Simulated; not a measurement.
Compare A (`C/C=[CH]/[GeH3]`) with its isomer B (`C=C[CH2][GeH3]`).

Computed with an electronic-structure code on PBE0-D4/def2-TZVP structures; ΔE is electronic, products minus reactants. CCSD(T)/CBS adds triple-zeta CCSD(T) − MP2 to the extrapolated MP2 energy (def2 sets, frozen cores). DFT in def2-TZVPP. B3LYP here is the variant with VWN-RPA as its local correlation; programs differ in this. For Ge outer-core shells are correlated without core-valence functions, which leaves a few kJ/mol of doubt a bond. Scalar relativity is left out up to krypton. Each species was taken in one conformer, which may not be the lowest.

Question: Which isomer does CCSD(T)/CBS put lower? Give the gap. (Estimate.)

Answer: the program gave: A, by 0.7 kcal/mol.

Question: Give E(B) − E(A) in kcal/mol with ωB97M-V, CCSD/def2-TZVPP, MP2/def2-TZVPP, r2SCAN-D4, CCSD(T)/def2-SVP, B3LYP, HF/def2-TZVPP. (Best estimate.)

Answer: The calculation gave: ωB97M-V 0.9, CCSD/def2-TZVPP 1.0, MP2/def2-TZVPP 0.8, r2SCAN-D4 0.9, CCSD(T)/def2-SVP 1.4, B3LYP 1.1, HF/def2-TZVPP 1.7. None reverses the order clearly.

Question: Does the order hold for the free energy at 298.15 K (harmonic terms from PBE0-D4)? (Best estimate.)

Answer: Computed: Yes: G(B) − G(A) = +0.7 kcal/mol, for one conformer each.

Largest T1 diagnostic: 0.011.

In def2-TZVPP, CCSD(T) changes the Hartree–Fock value by −0.7 kcal/mol (the triples alone add −0.0 kcal/mol) and MP2 changes it by −0.9 kcal/mol. At CCSD(T), def2-SVP lies +0.8 kcal/mol from the extrapolated value and def2-TZVPP +0.3 kcal/mol.

Wall times of runs on species here (12 atoms): PBE0-D4/def2-TZVPP single point (2 runs), 2.1 to 4.1 s each; CCSD(T)/def2-SVP single point (2 runs), 4.3 to 8 s each; PBE0-D4/def2-TZVP relaxation (2 runs), 21 to 27 s each; CCSD(T)/def2-TZVPP single point (2 runs), 94 s to 3.6 min each. They ran on 4 threads of Arm Neoverse V1 or Intel Xeon Platinum 8488C. The hosts were shared, so the times are rough. The program was a development build.
